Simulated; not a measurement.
Am8+, 87 electrons, occupied as [Hg] 5f3 6p4.

All-electron calculation, Dirac Kohn-Sham, exchange-only PBE, spin-unpolarised, spherical densities, finite nucleus; open shells fill j = l - 1/2 first; Fermi nuclear charge, rms radius 5.9048 fm. Program: a radial shooting solver on a logarithmic mesh with Libxc functionals.

Energy parts (eV):
total: -829287.79
kinetic: 1032594.07
electron-nucleus: -2146166.94
Hartree: 297840.12
exchange: -13555.04

Orbitals (lengths in bohr, moments of r in powers of bohr):
| orbital | occ. | eigenvalue (eV) | <r^2> |
|---|---|---|---|
| 1s1/2 | 2 | -125193.6 | 0.0002391 |
| 2s1/2 | 2 | -23764.57 | 0.003502 |
| 2p1/2 | 2 | -22973.97 | 0.002392 |
| 2p3/2 | 4 | -18479.90 | 0.003553 |
| 3s1/2 | 2 | -6146.708 | 0.02267 |
| 3p1/2 | 2 | -5779.934 | 0.02027 |
| 3p3/2 | 4 | -4735.750 | 0.02635 |
| 3d3/2 | 4 | -4150.475 | 0.01969 |
| 3d5/2 | 6 | -3942.449 | 0.02130 |
| 4s1/2 | 2 | -1679.488 | 0.1044 |
| 4p1/2 | 2 | -1511.275 | 0.1036 |
| 4p3/2 | 4 | -1234.446 | 0.1303 |
| 4d3/2 | 4 | -965.7196 | 0.1286 |
| 4d5/2 | 6 | -915.3199 | 0.1369 |
| 4f5/2 | 6 | -561.7203 | 0.1279 |
| 4f7/2 | 8 | -548.2101 | 0.1319 |
| 5s1/2 | 2 | -464.7773 | 0.4369 |
| 5p1/2 | 2 | -397.4002 | 0.4696 |
| 5p3/2 | 4 | -328.5263 | 0.5876 |
| 5d3/2 | 4 | -228.6715 | 0.7167 |
| 5d5/2 | 6 | -218.1489 | 0.7628 |
| 5f5/2 | 3 | -108.4621 | 1.308 |
| 5f7/2 | 0 | -106.7857 | 1.348 |
| 6s1/2 | 2 | -151.9073 | 1.844 |
| 6p1/2 | 2 | -129.4583 | 2.140 |
| 6p3/2 | 2 | -114.1922 | 2.641 |
| 6d3/2 | 0 | -83.9400 | 3.737 |
| 6d5/2 | 0 | -81.8873 | 3.927 |
| 7s1/2 | 0 | -72.7618 | 6.431 |

The highest occupied level is 5f5/2 at -108.46 eV. The density falls to 0.001 e/bohr^3 at r = 2.89 bohr. For comparison, the ionisation energy in NIST's Atomic Spectra Database is 125 eV (theoretical). In exact Kohn-Sham theory the highest level is minus the ionisation energy; the functional's error, spin-orbit coupling or QED terms that a run lacks, the filling of open shells and the uncertainty of a tabulated value can all part the two.

Beside tabulated values, note that spin-unpolarised runs miss the spin-polarisation part of the exchange energy of open shells.

The run behind this took 0.19 s (wall time) on one thread (processor not recorded).
